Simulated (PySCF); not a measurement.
Changes within a family of molecules, several properties at once.

PySCF, B3LYP/def2-SVPD, density fitting, gas phase; each molecule at its own GFN2-xTB geometry, one conformer. Singlet excitations by full TDDFT with frozen cores and triplets by Tamm–Dancoff TDDFT. 

Torsions of the conformers computed, which needn't be the lowest (atom-mapped SMILES):
- `[F:1]/[CH:2]=[C:3](/[F:4])[CH2:5][SiH3:6]`: C2–C3–C5–Si6 101°
- `[F:1]/[CH:2]=[C:3](\[F:4])[C@H:5]([SiH3:6])[CH2:7][F:8]`: C2–C3–C5–Si6 -112°, C3–C5–C7–F8 178°
- `[N:1]#[C:2][CH2:3][C@@H:4]([SiH3:5])/[C:6]([F:7])=[CH:8]\[F:9]`: C2–C3–C4–Si5 64°, C3–C4–C6–F7 -52°
- `[CH:1]#[C:2][C@@H:3]([SiH3:4])/[C:5]([F:6])=[CH:7]\[F:8]`: C2–C3–C5–F6 -52°
- `[F:1]/[CH:2]=[C:3](/[F:4])[C@H:5]([SiH3:6])[O:7][SiH3:8]`: C2–C3–C5–Si6 80°, C3–C5–O7–Si8 -67°
- `[N:1]#[C:2][C@H:3]([SiH3:4])/[C:5]([F:6])=[CH:7]\[F:8]`: C2–C3–C5–F6 60°
- `[O:1]=[CH:2][O:3][C@H:4]([SiH3:5])/[C:6]([F:7])=[CH:8]/[F:9]`: O1–C2–O3–C4 -2°, C2–O3–C4–Si5 17°, O3–C4–C6–F7 -165°
- `[F:1]/[CH:2]=[C:3](\[F:4])[C@H:5]([F:6])[SiH3:7]`: C2–C3–C5–F6 9°
- `[O:1]=[C:2]([OH:3])[C@@H:4]([SiH3:5])/[C:6]([F:7])=[CH:8]\[F:9]`: O1–C2–C4–Si5 77°, C2–C4–C6–F7 93°, H–O3–C2–O1 0°
- `[CH2:1]=[CH:2][C@@H:3]([SiH3:4])/[C:5]([F:6])=[CH:7]\[F:8]`: C1–C2–C3–Si4 100°, C2–C3–C5–F6 -53°

Reference: `F/C=C(/F)C[SiH3]`, with HOMO energy -6.89 eV, LUMO energy -0.10 eV, lowest singlet excitation 6.05 eV, lowest triplet excitation 4.27 eV, mean polarisability 67.0 au and dipole moment 0.79 D.

Changes against it:

```
                     molecule          change  Δ HOMO energy (eV)  Δ LUMO energy (eV)  Δ lowest singlet excitation (eV)  Δ lowest triplet excitation (eV)  Δ mean polarisability (au)  Δ dipole moment (D)
F/C=C(/F)[C@H]([SiH3])O[SiH3]  H on C → OSiH3               -0.16               -0.52                             -0.26                             -0.14                       +27.7                -0.21
    N#C[C@H]([SiH3])/C(F)=C\F     H on C → CN               -0.73               -0.73                             +0.19                              0.00                       +12.9                +3.07
   O=CO[C@H]([SiH3])/C(F)=C/F   H on C → OCHO               -0.33               -1.10                             -0.92                             +0.14                       +16.0                +2.24
      F/C=C(\F)[C@H](F)[SiH3]      H on C → F               -0.32               -0.27                             -0.13                             +0.16                        +0.7                +1.20
O=C(O)[C@@H]([SiH3])/C(F)=C\F   H on C → COOH               -0.31               -0.57                             -0.61                             -0.04                       +15.2                +0.75
   C=C[C@@H]([SiH3])/C(F)=C\F  H on C → vinyl               +0.03               -0.43                             -0.50                             -0.03                       +24.5                -0.12
```

Rows whose labels were lost:

```csv
row,Δ HOMO energy (eV),Δ LUMO energy (eV),Δ lowest singlet excitation (eV),Δ lowest triplet excitation (eV),Δ mean polarisability (au),Δ dipole moment (D)
P,-0.18,-0.29,-0.01,-0.01,+20.7,-0.12
Q,-0.30,-0.25,-0.03,+0.08,+12.5,+0.72
R,-0.47,-0.54,+0.12,-0.03,+24.6,+2.42
```

Q: Which row belongs to which of `F/C=C(\F)[C@H]([SiH3])CF` (H on C → CH2F), `N#CC[C@@H]([SiH3])/C(F)=C\F` (H on C → CH2CN) and `C#C[C@@H]([SiH3])/C(F)=C\F` (H on C → ethynyl)?

A: P = `C#C[C@@H]([SiH3])/C(F)=C\F`, Q = `F/C=C(\F)[C@H]([SiH3])CF` and R = `N#CC[C@@H]([SiH3])/C(F)=C\F`. P and Q are told apart most clearly by the mean polarisability (+20.7 against +12.5 au); P and R are told apart most clearly by the dipole moment (-0.12 against +2.42 D); Q and R are told apart most clearly by the mean polarisability (+12.5 against +24.6 au).

Q: Fit a straight line for the change of the dipole moment against that of the HOMO energy over the labelled rows, and test it on P, Q and R.

A: Over the 6 labelled rows the slope is -4.65 D/eV, the intercept -0.26 D, r = -0.90 and the standard error 0.65 D. P: predicted +0.58, computed -0.12 D; Q: predicted +1.14, computed +0.72 D; R: predicted +1.93, computed +2.42 D. The mean miss is 0.54 D, against 0.99 D for guessing the labelled rows' mean: the line carries over to these rows.

Cost: 10 timed runs behind this (TDDFT B3LYP/def2-SVPD; inputs of 12 to 16 atoms) took 37 s to 1.9 min of wall time each (median 69 s), on one thread of Arm Neoverse N1 or Arm Neoverse V2. The hosts were shared with other jobs, which can slow a run.
